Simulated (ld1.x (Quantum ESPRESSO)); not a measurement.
# u(r) = r·R(r): atom against pseudo-atom (Np)

Columns: radius, all-electron u(r) and pseudo u(r) of the 7p shell (level -1.14 eV) of neptunium in the configuration [Xe] 4f14 5d10 5f4 6s2 6p6 6d1 7s2 7p0; PBE, scalar-relativistic, PAW scheme, ld1.x (Quantum ESPRESSO) 7.5.

```csv
r (bohr),all-electron,pseudo
0.152,-0.0194,0.0199
0.305,0.0639,0.0769
0.458,-0.0666,0.1621
0.610,-0.1121,0.2614
0.762,-0.0536,0.3601
0.915,0.0403,0.4440
1.068,0.1210,0.5003
1.220,0.1705,0.5212
1.372,0.1884,0.5052
1.525,0.1800,0.4548
1.678,0.1523,0.3777
1.830,0.1120,0.2844
1.982,0.0644,0.1851
2.135,0.0130,0.0885
2.288,-0.0391,0.0017
2.440,-0.0895,-0.0714
2.592,-0.1374,-0.1316
2.745,-0.1824,-0.1814
2.898,-0.2238,-0.2238
3.050,-0.2611,-0.2611
3.202,-0.2946,-0.2946
3.355,-0.3246,-0.3246
3.508,-0.3509,-0.3509
3.660,-0.3735,-0.3735
3.812,-0.3927,-0.3927
3.965,-0.4089,-0.4089
```

Task: How many radial nodes do the two functions have?

Result: The all-electron 7p function has n − l − 1 = 5 (the table is too coarse to show those close to the nucleus); the pseudo-wave has 1, since 1 lower shell of the same l stays in the valence.

Task: At about which radius was the pseudo-wave matched?

Result: 3.05 bohr, where the columns begin to agree (steps of 0.15 bohr).

Task: Is the pseudo-wave norm-conserving?

Result: No, it belongs to a PAW set: the norm inside the radius is not constrained, and the difference is carried by the augmentation charge.

Cost: the run behind this took 8.3 s on one thread (processor not recorded).
